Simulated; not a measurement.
Stepwise reaction of `C[SiH](O)[SiH2]O` with water, as a gas-phase model of exchange steps in deposition or etching. ΔE in kJ/mol.

Calculated with an electronic-structure code (gas phase, PBE0-D4/def2-TZVP geometries, no zero-point term in ΔE). CCSD(T)/CBS adds triple-zeta CCSD(T) − MP2 to the extrapolated MP2 energy (def2 sets, frozen cores). This one scheme is used for every species. DFT in def2-TZVPP. B3LYP here is the variant with VWN-RPA as its local correlation; programs differ in this. One conformer a species, not always the lowest.

```tsv
step	reaction	PBE-D4	B3LYP-D4	ωB97M-V	CCSD(T)/CBS
2	`C[SiH](O)[SiH](O)O` + H₂O → `C[SiH](O)[Si](O)(O)O` + H₂	-98.5	-104.3	-104.6	-100.7
```

Task: Give the row of step 1, `C[SiH](O)[SiH2]O` + H₂O → `C[SiH](O)[SiH](O)O` + H₂. (Best estimate.)

Result: the program gave:
```
step                                              reaction  PBE-D4  B3LYP-D4  ωB97M-V  CCSD(T)/CBS
   1  `C[SiH](O)[SiH2]O` + H₂O → `C[SiH](O)[SiH](O)O` + H₂   -83.3     -89.4    -89.6        -86.4
```

Task: By hand: ΔE of the 2 steps together at CCSD(T)/CBS.

Result: (-86.4) + (-100.7) = -187.1 kJ/mol, or -93.6 kJ/mol a step.

In ΔE each step is lower than the one before. All are downhill at CCSD(T)/CBS. PBE-D4 differs from CCSD(T)/CBS by 2.2 to 3.1 kJ/mol a step. Isolated molecules leave out the surface, adducts and barriers. Largest T1 diagnostic: 0.012.

Wall-clock times of runs on species here (2 to 15 atoms): B97M-V/def2-TZVPP single point (2 runs), 0.15 to 0.55 s each on 2 threads; PBE0-D4/def2-TZVP relaxation (5 runs), 0.15 to 76 s each on 2 to 4 threads, plus one NVIDIA H100 GPU for 2 of the runs. They ran on AMD EPYC 7R13 or Arm Neoverse V2 (where recorded). Some hosts and some GPUs were shared, and the program was a development build.
